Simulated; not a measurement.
Ac3+, configuration [Rn].

Method: Dirac Kohn-Sham, PBE, spin-unpolarised, spherical densities, point nucleus; computed with a radial shooting solver on a logarithmic mesh with Libxc functionals.

Energy parts (hartree):
total: -25784.8137
kinetic: 31102.1101
electron-nucleus: -66054.3558
Hartree: 9617.4095
exchange-correlation: -449.9774

Orbitals (lengths in bohr, moments of r in powers of bohr; r(max) is where P^2 peaks):
orbital  occ.  eigenvalue (hartree)      <r^2>       <r^4>      <r>    r(max)
1s1/2       2             -3928.984  0.0002867   2.327e-07  0.01432  0.008600
2s1/2       2             -725.1717   0.004250  0.00003214  0.05941   0.05100
2p1/2       2             -698.3595   0.002950  0.00001858  0.04832   0.03671
2p3/2       4             -578.8716   0.004120  0.00003335  0.05815   0.04527
3s1/2       2             -181.3932    0.02749    0.001147   0.1545    0.1438
3p1/2       2             -169.2582    0.02479   0.0009798   0.1455    0.1334
3p3/2       4             -141.9726    0.03097    0.001502   0.1632    0.1504
3d3/2       4             -122.5937    0.02335   0.0009603   0.1410    0.1160
3d5/2       6             -116.9680    0.02500    0.001087   0.1463    0.1206
4s1/2       2             -45.66669     0.1287     0.02377   0.3374    0.3208
4p1/2       2             -40.26397     0.1290     0.02447   0.3365    0.3172
4p3/2       4             -33.27460     0.1575     0.03630   0.3724    0.3507
4d3/2       4             -24.62179     0.1587     0.03908   0.3710    0.3393
4d5/2       6             -23.32683     0.1680     0.04368   0.3819    0.3491
4f5/2       6             -11.98933     0.1665     0.05057   0.3761    0.3000
4f7/2       8             -11.66318     0.1714     0.05345   0.3817    0.3043
5s1/2       2             -10.41694     0.5711      0.4593   0.7147    0.6750
5p1/2       2              -8.38646     0.6282      0.5666   0.7479    0.6978
5p3/2       4              -6.81862     0.7694      0.8511   0.8278    0.7699
5d3/2       4              -3.86576      1.014       1.572   0.9443    0.8437
5d5/2       6              -3.63868      1.078       1.781   0.9737    0.8682
6s1/2       2              -2.27390      2.823       11.34    1.591     1.463
6p1/2       2              -1.70397      3.536       18.18    1.778     1.606
6p3/2       4              -1.44525      4.402       28.11    1.984     1.792

The highest occupied level is 6p3/2 at -39.327 eV. For comparison, the ionisation energy in NIST's Atomic Spectra Database is 45 eV (semi-empirical). In exact Kohn-Sham theory the highest level is minus the ionisation energy, but local and semilocal functionals leave it too shallow, through self-interaction and a potential that decays too fast; potentials with the right tail come closer. The density falls to 0.001 e/bohr^3 at r = 3.70 bohr.

Time and hardware: the run behind this took 0.18 s of wall time on one thread (processor not recorded).
